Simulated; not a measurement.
All-electron atom: Np III in [Rn] 5f5.

Calculated with a radial shooting solver on a logarithmic mesh with Libxc functionals: scalar-relativistic Kohn-Sham, Slater X-alpha with alpha = 0.984, spin-polarised, spherical densities, finite nucleus; open shells are filled with parallel spins first (spin-orbit coupling, left out, can overturn this in heavy ions); Fermi nuclear charge, rms radius 5.7436 fm.

Energy parts (hartree):
part                   energy
total             -28943.9405
kinetic            34142.4046
electron-nucleus  -73174.9482
Hartree            10768.4611
exchange            -679.8580

Orbitals (lengths in bohr, moments of r in powers of bohr; r(max) is where P^2 peaks; r(90%) holds 90 % of the orbital's charge):
1s up: occ. 1; eigenvalue (hartree) -4389.903; r(max) 0.007964; r(90%) 0.0249
1s down: occ. 1; eigenvalue (hartree) -4389.904; r(max) 0.007964; r(90%) 0.0249
2s up: occ. 1; eigenvalue (hartree) -827.5965; r(max) 0.04742; r(90%) 0.0880
2s down: occ. 1; eigenvalue (hartree) -827.5956; r(max) 0.04742; r(90%) 0.0880
2p up: occ. 3; eigenvalue (hartree) -686.5228; r(max) 0.04060; r(90%) 0.0860
2p down: occ. 3; eigenvalue (hartree) -686.5220; r(max) 0.04060; r(90%) 0.0860
3s up: occ. 1; eigenvalue (hartree) -210.9355; r(max) 0.1342; r(90%) 0.213
3s down: occ. 1; eigenvalue (hartree) -210.9084; r(max) 0.1341; r(90%) 0.213
3p up: occ. 3; eigenvalue (hartree) -171.7855; r(max) 0.1370; r(90%) 0.223
3p down: occ. 3; eigenvalue (hartree) -171.7576; r(max) 0.1370; r(90%) 0.223
3d up: occ. 5; eigenvalue (hartree) -138.2791; r(max) 0.1120; r(90%) 0.210
3d down: occ. 5; eigenvalue (hartree) -138.2569; r(max) 0.1119; r(90%) 0.210
4s up: occ. 1; eigenvalue (hartree) -54.83054; r(max) 0.2981; r(90%) 0.447
4s down: occ. 1; eigenvalue (hartree) -54.81070; r(max) 0.2981; r(90%) 0.447
4p up: occ. 3; eigenvalue (hartree) -41.98767; r(max) 0.3187; r(90%) 0.487
4p down: occ. 3; eigenvalue (hartree) -41.96915; r(max) 0.3187; r(90%) 0.486
4d up: occ. 5; eigenvalue (hartree) -29.22050; r(max) 0.3211; r(90%) 0.516
4d down: occ. 5; eigenvalue (hartree) -29.20005; r(max) 0.3212; r(90%) 0.515
4f up: occ. 7; eigenvalue (hartree) -15.74623; r(max) 0.2775; r(90%) 0.530
4f down: occ. 7; eigenvalue (hartree) -15.71718; r(max) 0.2776; r(90%) 0.529
5s up: occ. 1; eigenvalue (hartree) -12.74005; r(max) 0.6163; r(90%) 0.914
5s down: occ. 1; eigenvalue (hartree) -12.63789; r(max) 0.6151; r(90%) 0.911
5p up: occ. 3; eigenvalue (hartree) -8.72686; r(max) 0.6845; r(90%) 1.04
5p down: occ. 3; eigenvalue (hartree) -8.59597; r(max) 0.6826; r(90%) 1.03
5d up: occ. 5; eigenvalue (hartree) -4.53897; r(max) 0.7711; r(90%) 1.24
5d down: occ. 5; eigenvalue (hartree) -4.37851; r(max) 0.7675; r(90%) 1.23
5f up: occ. 5; eigenvalue (hartree) -0.77037; r(max) 0.9969; r(90%) 2.10
5f down: occ. 0; eigenvalue (hartree) -0.60369; r(max) 0.9932; r(90%) 2.24
6s up: occ. 1; eigenvalue (hartree) -2.45199; r(max) 1.305; r(90%) 2.01
6s down: occ. 1; eigenvalue (hartree) -2.28228; r(max) 1.310; r(90%) 2.04
6p up: occ. 3; eigenvalue (hartree) -1.47225; r(max) 1.554; r(90%) 2.48
6p down: occ. 3; eigenvalue (hartree) -1.33894; r(max) 1.575; r(90%) 2.56

The highest occupied level is 5f up at -20.963 eV. The electron density at the nucleus is 7.475e+06 e/bohr^3 (large components only).

Timing: the run behind this took 0.38 s of wall time on one thread (processor not recorded).
